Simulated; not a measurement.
Reactions of C$_{9}$H$_{20}$ (`CC(C)(C)CC(C)(C)C`).

Program: an electronic-structure code. Geometries: PBE0-D4/def2-TZVP. ΔE: electronic, gas phase. CCSD(T)/CBS adds triple-zeta CCSD(T) − MP2 to the extrapolated MP2 energy (def2 sets, frozen cores). This one scheme is used for every species, atoms too. For atomizations the MP2-based limit and the directly extrapolated one differ by several kJ/mol either way, and by 10 to 25 for some Ge, Se and Sn compounds, so smaller differences from it don't rank the levels. DFT in def2-TZVPP. B3LYP here is the variant with VWN-RPA as its local correlation; programs differ in this. Open shells (•) are unrestricted, without spin–orbit coupling. Spin–orbit coupling would lower the free atoms: a little for C. Bonds to Ge are less sure, by a few kJ/mol each and by 10 to 20 or more in all where they break to atoms, as the def2 sets lack core-valence functions. Scalar relativity is left out up to krypton. Each species was taken in one conformer, which may not be the lowest.

```csv
reaction,B3LYP-D4 (kcal/mol)
`CC(C)(C)CC(C)(C)C` + HCl → `CC(C)(C)Cl` + `CC(C)(C)C`,-6.9
`CC(C)(C)CC(C)(C)C` → `CC(C)(C)C` + isobutene,12.1
`CC(C)(C)CC(C)(C)C` + H₂ → `CC(C)(C)C` + `CC(C)C`,-20.8
`CC(C)(C)CC(C)(C)C` → `CC(C)(C)C(C)(C)C` + `[CH2]` (triplet),101.4
`CC(C)(C)CC(C)(C)C` + `O[SiH](S)Cl` → `CO[SiH](S)Cl` + `CC(C)CC(C)(C)C`,10.2
`CC(C)(C)CC(C)(C)C` → `CC(C)CC(C)C(C)C`,-0.6
`CC(C)(C)CC(C)(C)C` + `[OH][Ge][Cl]` → `CC(C)(C)[O][Ge][Cl]` + `CC(C)(C)C`,-2.7
`CC(C)(C)CC(C)(C)C` + H₂S → `CC(C)(C)CS` + `CC(C)C`,-4.0
`CC(C)(C)CC(C)(C)C` → 9 C• + 20 H•,2773.8
`CC(C)(C)CC(C)(C)C` → `CC(C)CC(C)(C)C` + `[CH2]` (triplet),100.4
```

Question: Give the CCSD(T)/CBS values in the same order. (Best estimate.)

Answer: The calculation gave: -4.8, 17.0, -18.2, 103.1, 13.3, 0.7, 0.7, -1.9, 2774.1, 103.6 kcal/mol.

Largest T1 diagnostic: 0.014, for `[OH][Ge][Cl]`.

Wall-clock times of runs on species here (2 to 29 atoms): PBE0-D4/def2-TZVPP single point (17 runs), 0.05 to 15 s each on 2 to 6 threads, plus one NVIDIA H100 GPU for 7 of the runs; PBE0-D4/def2-TZVP vibrational analysis (11 runs), 0.15 s to 2.4 min each on 2 to 4 threads, plus one NVIDIA H100 GPU for 2 of the runs. They ran on various AMD EPYC, Arm Neoverse and Intel Xeon processors (where recorded). Some hosts and some GPUs were shared with other jobs. The program was a development build.
